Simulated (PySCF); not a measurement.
One of the candidates below gave these computed data.

All candidates are C4H8FNSi2.

| technique | computed result |
| --- | --- |
| UV, first state | lowest singlet excitation: 6.62 eV (187 nm, f = 0.022) [TDDFT wB97X-D/def2-SVPD] |
| Dipole | 4.57 D [wB97X-D/def2-SVPD] |
| Rotational structure | rotational constants A, B, C: 2.266, 1.060, 0.845 GHz [PBE0-D3(BJ)/def2-SVP] |
| Polarisability | 104.5 au [wB97X-D/def2-SVPD] |
| UV, strongest line | among the 6 lowest singlet transitions: S4 at 7.61 eV (163 nm, f = 0.228) [TDDFT wB97X-D/def2-SVPD] |

Electronic properties: PySCF, gas phase, density fitting. Levels stand in brackets. Isolated species at its PBE0-D3(BJ)/def2-SVP geometry (one conformer only).

Problem. Which candidate is it?
A. `N#C[C@@H]1C[SiH2][SiH2][C@@H]1F`
B. `N#C[C@@H]1C[SiH2][SiH2][C@H]1F`
C. `C#C[Si@@H]1C[C@@H](F)[SiH2]N1`
D. `C[C@@H]1[SiH2][C@@H](F)[Si@H]1C#N`

Solution. A. It is `N#C[C@@H]1C[SiH2][SiH2][C@@H]1F`. Numbering: `[N:1]#[C:2][C@@H:3]1[CH2:4][SiH2:5][SiH2:6][C@@H:7]1[F:8]`. Its formula, C4H8FNSi2, gives 3 degrees of unsaturation: 1 ring and 2 π bonds in the structure found. The optimised geometry has point group C1 and is an asymmetric top.

The others, at the same levels:
- `C#C[Si@@H]1C[C@@H](F)[SiH2]N1` fails: its computed lowest singlet excitation is 5.94 eV (209 nm, f = 0.000) (against 6.62 eV), strongest line among the 6 lowest singlet transitions is S6 at 7.33 eV (169 nm, f = 0.020) (against S4 at 7.61 eV) and static isotropic polarisability is 100.6 au (against 104.5 au).
- `N#C[C@@H]1C[SiH2][SiH2][C@H]1F` fails: its computed static isotropic polarisability is 102.3 au (against 104.5 au), rotational constant A is 1.579 GHz (against 2.266 GHz) and smallest rotational constant is 1.117 GHz (against 0.845 GHz).
- `C[C@@H]1[SiH2][C@@H](F)[Si@H]1C#N` fails: its computed lowest singlet excitation is 6.16 eV (201 nm, f = 0.009) (against 6.62 eV), strongest line among the 6 lowest singlet transitions is S3 at 6.68 eV (186 nm, f = 0.087) (against S4 at 7.61 eV) and static isotropic polarisability is 100.2 au (against 104.5 au).

Wall time of the runs with 16 atoms in the input: TDDFT wB97X-D/def2-SVPD (4 runs), 29 to 73 s each; PBE0-D3(BJ)/def2-SVP geometry optimisation (2 runs), 67 s to 1.7 min each. They ran on one thread of AMD EPYC 9R45 or Intel Xeon Platinum 8488C (where recorded). The times give a sense of scale, and aren't a controlled comparison. Some hosts were shared with other jobs, which can slow a run.
